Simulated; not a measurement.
The lawrencium ion Lr58+, configuration [Kr] 4d9 (the NIST ground configuration). Method: scalar-relativistic Kohn-Sham, LB94 model potential, spin-polarised, spherical densities, finite nucleus; open shells are filled with parallel spins first (spin-orbit coupling, left out, can overturn this in heavy ions); Fermi nuclear charge, rms radius 5.95 fm (estimated from 0.836 A^(1/3) + 0.57 fm); computed with a radial shooting solver on a logarithmic mesh with Libxc functionals.

Normalised radial functions P(r) = r R(r), r in bohr:

| r | 4s up | 4p down | 4d up |
|---|---|---|---|
| 0.001598 | 0.5694 | 0.0404 | 0.0004 |
| 0.002031 | 0.6258 | 0.0583 | 0.0008 |
| 0.002582 | 0.6737 | 0.0839 | 0.0014 |
| 0.003256 | 0.7044 | 0.1187 | 0.0026 |
| 0.00414 | 0.7094 | 0.1687 | 0.0049 |
| 0.005263 | 0.6736 | 0.2372 | 0.0090 |
| 0.00669 | 0.5811 | 0.3288 | 0.0167 |
| 0.008437 | 0.4235 | 0.4425 | 0.0298 |
| 0.01073 | 0.1810 | 0.5858 | 0.0539 |
| 0.01363 | -0.1374 | 0.7467 | 0.0956 |
| 0.0172 | -0.4875 | 0.8982 | 0.1629 |
| 0.02186 | -0.8253 | 1.0091 | 0.2744 |
| 0.02779 | -1.0270 | 1.0082 | 0.4439 |
| 0.03505 | -0.9651 | 0.8264 | 0.6718 |
| 0.04455 | -0.5374 | 0.3924 | 0.9621 |
| 0.05664 | 0.2263 | -0.2708 | 1.2511 |
| 0.07142 | 1.0373 | -0.9667 | 1.4150 |
| 0.0908 | 1.4876 | -1.4090 | 1.2934 |
| 0.1154 | 1.0926 | -1.1881 | 0.7209 |
| 0.1456 | -0.1195 | -0.2183 | -0.2518 |
| 0.1851 | -1.6033 | 1.1763 | -1.3872 |
| 0.2352 | -2.3841 | 2.1627 | -2.1245 |
| 0.2967 | -2.0834 | 2.1773 | -2.0955 |
| 0.3771 | -1.1637 | 1.4136 | -1.4219 |
| 0.4794 | -0.4013 | 0.5790 | -0.6382 |
| 0.6046 | -0.0835 | 0.1467 | -0.1841 |
| 0.7686 | -0.0083 | 0.0187 | -0.0280 |

4s up: eigenvalue -4949.9 eV, 3 radial nodes at r = 0.0124, 0.0531, 0.143 bohr, <r> = 0.251 bohr, 90 % of the charge inside 0.357 bohr. 4p down: eigenvalue -4341.3 eV, 2 radial nodes at r = 0.0517, 0.151 bohr, <r> = 0.270 bohr, 90 % of the charge inside 0.385 bohr. 4d up: eigenvalue -3868.4 eV, 1 radial node at r = 0.138 bohr, <r> = 0.270 bohr, 90 % of the charge inside 0.393 bohr.

Timing: the run behind this took 0.22 s on one thread (processor not recorded).
